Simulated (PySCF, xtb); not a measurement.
B(H)3(NH3) (BH6N), SMILES B.N (of its parts, which are bonded in the computed structure), neutral, multiplicity 1.

Harmonic wavenumbers (cm⁻¹) from GFN2-xTB (xtb) at its own minimum, in rising order: 240, 616, 617, 629, 963, 963, 1140, 1190, 1255, 1255, 1503, 1503, 2455, 2456, 2473, 3426, 3455, 3456.

Q: What does r2SCAN-D4/def2-TZVP in PySCF give at its own minimum? (An estimate is asked for; the answer gives what the named calculation found.)

A: 278, 651, 651, 670, 1070, 1070, 1182, 1182, 1187, 1318, 1666, 1666, 2431, 2492, 2493, 3447, 3555, 3555. Paired by order, the mean absolute difference is 65 cm⁻¹ and the zero-point energies are 42.3 and 43.7 kcal/mol.
